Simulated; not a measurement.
Consider the substitution at a C–O bond: `CO[SiH2][Se]C` + `O[SiH2]N[SiH2]Cl` → `CO[SiH2]N[SiH2]Cl` + `C[Se][SiH2]O`.

Isolated molecules relaxed with PBE0-D4/def2-TZVP; ΔE leaves out vibrations. CCSD(T)/CBS is the MP2 limit (def2-TZVPP, def2-QZVPP) plus CCSD(T) − MP2 in def2-TZVPP, frozen cores. DFT in def2-TZVPP. B3LYP here is the variant with VWN-RPA as its local correlation; programs differ in this. For Se outer-core shells are correlated without core-valence functions, which leaves a few kJ/mol of doubt a bond. Scalar relativity is left out up to krypton. Each species was taken in one conformer, which may not be the lowest.

```
             level  ΔE (kcal/mol)
            PBE-D4            1.0
         r2SCAN-D4            0.9
           PBE0-D4            0.9
             B3LYP            1.0
SCS-MP2/def2-TZVPP            1.0
     HF/def2-QZVPP            0.7
SCS-MP2/def2-QZVPP            1.0
    CCSD/CBS(def2)            0.9
```

What does CCSD(T)/CBS give? (An estimate is asked.)

Computed: +1.0 kcal/mol. The listed levels differ from it by 0.0, -0.1, -0.1, 0.0, 0.0, -0.3, 0.0, -0.1 kcal/mol.

Largest T1 diagnostic among the species: 0.011.

CCSD(T)/CBS has its own doubt, a few kJ/mol and more with outer-core shells, so smaller differences from it don't rank the levels.

Wall times of runs on species here: PBE0-D4/def2-TZVP relaxation (4 runs), 39 s to 2 min each. They ran on 2 to 4 threads of various AMD EPYC, Arm Neoverse and Intel Xeon processors, plus one NVIDIA H100 GPU for 2 of the runs. Shared hosts and GPUs; development build.
